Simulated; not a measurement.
Steps of a relaxation of CH$_{6}$GeOSi (`C1[O][GeH2][SiH2]1`) with RKS PBE-D4/def2-SVP.

```sh
$ dft run in.yaml --threads 4 --pin off --events-out ev --progress --plain --max-ram 10444MiB
```

```yaml
crystal:
  periodic: [false, false, false]
  atoms:
    - {symbol: C, position_ang: [-0.726700, 0.682900, -0.647500]}
    - {symbol: O, position_ang: [-0.963100, -0.649900, -0.969200]}
    - {symbol: Ge, position_ang: [0.229200, -1.405800, 0.101300]}
    - {symbol: Si, position_ang: [0.660000, 0.748700, 0.628400]}
    - {symbol: H, position_ang: [-0.455800, 1.276300, -1.583900]}
    - {symbol: H, position_ang: [-1.711900, 1.170000, -0.245000]}
    - {symbol: H, position_ang: [1.453400, -2.033700, -0.687500]}
    - {symbol: H, position_ang: [-0.372300, -2.208200, 1.240100]}
    - {symbol: H, position_ang: [0.107500, 1.101500, 2.019100]}
    - {symbol: H, position_ang: [1.862800, 1.267000, 0.147100]}
basis:
  gaussian: {orbitals: def2-SVP}
hamiltonian: {xc: pbe, dispersion: d4}
relax: {f_tol: 0.03, max_steps: 200}
```

Positions (Å) and forces (eV/Å) along the path, 5 of 5 steps:

```xyz
10
step=1 energy=-67548.0330 eV
C    -0.727    0.683   -0.647   -1.986    3.156   -0.928
O    -0.963   -0.650   -0.969   -0.943   -1.026   -0.951
Ge    0.229   -1.406    0.101    2.157   -1.952    0.502
Si    0.660    0.749    0.628   -1.689    0.087    1.988
H    -0.456    1.276   -1.584   -0.253   -0.236    0.507
H    -1.712    1.170   -0.245    1.146   -0.381   -0.491
H     1.453   -2.034   -0.688   -0.602   -0.303    0.107
H    -0.372   -2.208    1.240   -0.338   -0.725    0.150
H     0.107    1.101    2.019    0.540    0.244   -0.439
H     1.863    1.267    0.147    1.967    1.136   -0.445
10
step=2 energy=-67548.6762 eV
C    -0.755    0.723   -0.666   -0.834    1.169   -0.368
O    -0.931   -0.662   -0.942   -0.455   -0.095   -0.429
Ge    0.295   -1.447    0.132    0.842   -1.015    0.385
Si    0.631    0.804    0.655   -0.493   -0.085    0.590
H    -0.497    1.296   -1.600   -0.042   -0.163    0.191
H    -1.717    1.190   -0.287    0.390   -0.240   -0.182
H     1.378   -2.213   -0.712   -0.232   -0.016    0.103
H    -0.376   -2.383    1.174   -0.040   -0.143   -0.074
H     0.167    1.234    2.030    0.185    0.116   -0.132
H     1.888    1.407    0.218    0.680    0.471   -0.084
10
step=3 energy=-67548.7852 eV
C    -0.779    0.752   -0.675    0.069   -0.004   -0.017
O    -0.918   -0.658   -0.929   -0.124   -0.013   -0.101
Ge    0.318   -1.494    0.152    0.048   -0.113    0.060
Si    0.631    0.816    0.656    0.005    0.129    0.101
H    -0.516    1.303   -1.608    0.019   -0.012   -0.024
H    -1.736    1.188   -0.308   -0.042   -0.002    0.035
H     1.341   -2.297   -0.705    0.005   -0.007   -0.022
H    -0.393   -2.487    1.127    0.027    0.066   -0.028
H     0.225    1.309    2.019   -0.016   -0.002    0.033
H     1.909    1.518    0.274    0.009   -0.042   -0.036
10
step=4 energy=-67548.7878 eV
C    -0.779    0.749   -0.675   -0.019    0.010   -0.009
O    -0.925   -0.660   -0.931   -0.013    0.007   -0.022
Ge    0.324   -1.492    0.146   -0.003   -0.011    0.046
Si    0.624    0.823    0.667    0.041    0.001   -0.010
H    -0.510    1.296   -1.609    0.013    0.006    0.007
H    -1.737    1.188   -0.311   -0.008   -0.004    0.000
H     1.341   -2.297   -0.717    0.003    0.007   -0.003
H    -0.384   -2.471    1.130    0.005   -0.007   -0.004
H     0.218    1.315    2.033    0.003   -0.007   -0.009
H     1.912    1.499    0.269   -0.022   -0.002    0.004
10
step=5 energy=-67548.7880 eV
C    -0.779    0.749   -0.675   -0.009    0.006   -0.001
O    -0.924   -0.660   -0.933   -0.002   -0.001   -0.002
Ge    0.321   -1.493    0.149    0.006    0.002    0.003
Si    0.626    0.822    0.665   -0.001   -0.004    0.003
H    -0.508    1.299   -1.607    0.002   -0.001    0.001
H    -1.739    1.186   -0.311    0.004   -0.001   -0.002
H     1.341   -2.294   -0.714    0.000    0.001    0.001
H    -0.385   -2.475    1.131   -0.001   -0.002   -0.001
H     0.220    1.312    2.032    0.004    0.002   -0.002
H     1.910    1.502    0.266   -0.003   -0.002    0.000
```

It took 3.5 s on 4 threads of an Intel Xeon 6975P-C on a shared host, with 0.18 GiB of host memory at the peak.
